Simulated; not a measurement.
Ionisation ladder of neptunium, from Np I to Np XII. Each ion is in the ground configuration listed by NIST, and IE = E(next ion) - E(this ion). All-electron calculation, scalar-relativistic Kohn-Sham, r2SCAN, spin-polarised, spherical densities, finite nucleus; open shells are filled with parallel spins first (spin-orbit coupling, left out, can overturn this in heavy ions); meta-GGA in the generalised Kohn-Sham scheme; Fermi nuclear charge, rms radius 5.7436 fm. Program: a radial shooting solver on a logarithmic mesh with Libxc functionals.

| species | configuration | E (hartree) | IE, Delta-SCF (eV) | -e(HOMO) (eV) | HOMO | <r> HOMO (bohr) | IE, NIST (eV) | kind | error (eV) |
|---|---|---|---|---|---|---|---|---|---|
| Np I | [Rn] 5f4 6d1 7s2 | -28751.7938 | 5.736 | 2.717 | 6d up | 3.11 | 6.266 | exp. | -0.529 |
| Np II | [Rn] 5f4 6d1 7s1 | -28751.5830 | 9.688 | 8.487 | 6d up | 2.86 | 11.5 | semi-emp. | -1.812 |
| Np III | [Rn] 5f5 | -28751.2270 | 21.415 | 15.128 | 5f up | 1.43 | 19.7 | semi-emp. | +1.715 |
| Np IV | [Rn] 5f4 | -28750.4400 | 34.965 | 27.902 | 5f up | 1.33 | 33.8 | semi-emp. | +1.165 |
| Np V | [Rn] 5f3 | -28749.1550 | 49.821 | 42.150 | 5f up | 1.26 | 48 | theory | +1.821 |
| Np VI | [Rn] 5f2 | -28747.3242 | 65.755 | 57.572 | 5f up | 1.21 | 65 | theory | +0.755 |
| Np VII | [Rn] 5f1 | -28744.9077 | 94.569 | 73.993 | 5f up | 1.17 | 92 | theory | +2.569 |
| Np VIII | [Hg] 5f1 6p5 | -28741.4324 | 107.45 | 89.398 | 5f up | 1.15 | 107 | theory | +0.5 |
| Np IX | [Hg] 5f1 6p4 | -28737.4835 | 120.11 | 105.27 | 5f up | 1.13 | 121 | theory | -0.9 |
| Np X | [Hg] 5f1 6p3 | -28733.0694 | 139.60 | 121.58 | 5f up | 1.11 | 136 | theory | +3.6 |
| Np XI | [Hg] 5f1 6p2 | -28727.9394 | 147.63 | 137.86 | 5f up | 1.09 | 151 | theory | -3.4 |
| Np XII | [Hg] 6p2 | -28722.5142 | 170.45 | 163.42 | 6p up | 1.46 | 179 | theory | -8.5 |

Reference values: NIST Atomic Spectra Database (exp. = measured, semi-emp. = semi-empirical, theory = theoretical value adopted there). The ionisation energy per charge of the ion left behind rises most, in proportion, at Np III ([Rn] 5f5), from 4.844 to 7.138 eV. Against the entries that are not theoretical the mean signed error is -3.0 % and the largest -15.8 %. Open shells are spherical and high-spin; term and fine-structure splittings are not resolved. Spin-orbit splitting is averaged out at the scalar-relativistic level.

Run times: 13 timed runs behind this took 0.36 to 6 s of wall time each (median 0.38 s), on one thread (processor not recorded).
